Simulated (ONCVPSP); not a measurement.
polonium, ONCV: configuration errors across variants

```
Element                 : Po
Generator               : ONCVPSP 4.0.1
Type                    : optimised norm-conserving Vanderbilt (ONCV)
Functional              : LDA (Perdew-Wang 92)
Relativity              : fully relativistic
Frozen core             : [Xe] 4f14
Valence charge          : 16
Reference configuration : 5d10 6s2 6p4
Partial waves           : 6s: rc 1.95 bohr, ncon 4, nbas 9, qcut 2.7 1/bohr, 1 projector; 6p: rc 2.45 bohr, ncon 4, nbas 8, qcut 3.5 1/bohr, 2 projectors, debl 0.3 Ha; 5d: rc 1.70 bohr, ncon 4, nbas 8, qcut 9.1 1/bohr, 2 projectors, debl 3.5 Ha
Local potential         : polynomial inside 1.30 bohr (lpopt 2, dvloc0 6 Ha)
Core correction         : Teter function, fcfact 2.5, rcfact 1.3
```

Open shells are filled in proportion to 2j + 1.

All-electron excitation energies from the reference (eV): (1) 5d10 6s2 6p3 9.611; (2) 5d10 6s2 6p2 27.097; (3) 5d10 6s2 6p1 53.208; (4) 5d9 6s2 6p5 28.894.

4 further variants failed, have other tests or another functional or relativity, and are left out.

A true bound ghost makes a file unfit for plane-wave use even where its test errors are small: the radial tests pick states by their node count and pass the ghost by.

Errors AE − PS in meV (a dash: test not solved or not reliable):

| change | (1) | (2) | (3) | (4) | bound ghosts | GHOST(+) flags above zero |
| --- | --- | --- | --- | --- | --- | --- |
| base | +0.3 | +2.4 | +9.4 | -70 | none | none |
| local potential polynomial inside 1.70 bohr (lpopt 5, dvloc0 -1 Ha) | -0.3 | -1.5 | -4.2 | -133 | s | p3/2, p1/2 |
| core correction Teter function, fcfact 2.5, rcfact 1.36 | +0.3 | +2.2 | +8.5 | -73 | none | none |

Task: Give the same row for: d: rc 2.4.

Result: +0.3, +2.4, +9.0, +43; bound ghosts: none; GHOST(+) flags above zero: none.

Timing: 3 timed runs behind this needed 6.8 to 7 s of wall time each, on one thread (processor not recorded).
